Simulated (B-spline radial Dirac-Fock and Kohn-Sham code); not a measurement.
**Magnetic form factor of the 3d shell of Th⁶⁷⁺**

System: thorium as Th⁶⁷⁺, [Ar] 3d5.

Input of the calculation (task.json; shells as n, l, electrons):

```json
{"items": [{
  "Z": 90,
  "q": 67,
  "cfg": [[1, 0, 2], [2, 0, 2], [2, 1, 6], [3, 0, 2], [3, 1, 6], [3, 2, 5]],
  "A": 232,
  "rrms": 5.7848,
  "do": ["scatter"],
  "s": [0.0, 0.05, 0.1, 0.15, 0.2, 0.25, 0.3, 0.35, 0.4, 0.45, 0.5, 0.6, 0.7, 0.8, 0.9, 1.0, 1.1, 1.2, 1.4, 1.6, 1.8, 2.0, 2.5, 3.0, 3.5, 4.0, 5.0, 6.0],
  "pz": [0, 0.1, 0.2, 0.3, 0.4, 0.5, 0.6, 0.8, 1.0, 1.2, 1.4, 1.6, 1.8, 2.0, 2.5, 3.0, 4.0, 5.0, 7.0, 10.0, 15.0, 20.0, 30.0, 40.0, 60.0, 100.0],
  "hv_scatter": [1000, 2000, 5000, 8047.8, 20000, 30000, 200000, 1000000]
}]}
```

Run with: `python xray_run.py task.json out`

Model: Dirac-Fock densities. Program: a B-spline atomic structure program. ⟨j_K⟩ is the integral of the 3d radial density with the spherical Bessel function j_K(4πsr), s = sin θ/λ.

| s (Å⁻¹) | ⟨j0⟩ | ⟨j2⟩ | ⟨j4⟩ |
| --- | --- | --- | --- |
| 0 | 1.0000 | 0.0000 | 0.0000 |
| 0.05 | 0.9996 | 0.0002 | 0.0000 |
| 0.1 | 0.9985 | 0.0006 | 0.0000 |
| 0.15 | 0.9966 | 0.0014 | 0.0000 |
| 0.2 | 0.9940 | 0.0024 | 0.0000 |
| 0.25 | 0.9906 | 0.0038 | 0.0000 |
| 0.3 | 0.9865 | 0.0054 | 0.0000 |
| 0.35 | 0.9816 | 0.0073 | 0.0000 |
| 0.4 | 0.9761 | 0.0095 | 0.0000 |
| 0.45 | 0.9698 | 0.0120 | 0.0001 |
| 0.5 | 0.9629 | 0.0147 | 0.0001 |
| 0.6 | 0.9470 | 0.0210 | 0.0002 |
| 0.7 | 0.9285 | 0.0281 | 0.0003 |
| 0.8 | 0.9077 | 0.0362 | 0.0006 |
| 0.9 | 0.8846 | 0.0449 | 0.0009 |
| 1 | 0.8596 | 0.0544 | 0.0013 |
| 1.1 | 0.8327 | 0.0643 | 0.0019 |
| 1.2 | 0.8042 | 0.0747 | 0.0026 |
| 1.4 | 0.7432 | 0.0963 | 0.0046 |
| 1.6 | 0.6785 | 0.1181 | 0.0074 |

Radial moments of the shell: ⟨r²⟩ = 0.02054, ⟨r⁴⟩ = 0.0007061, ⟨r⁶⟩ = 3.657e-05 in powers of bohr.
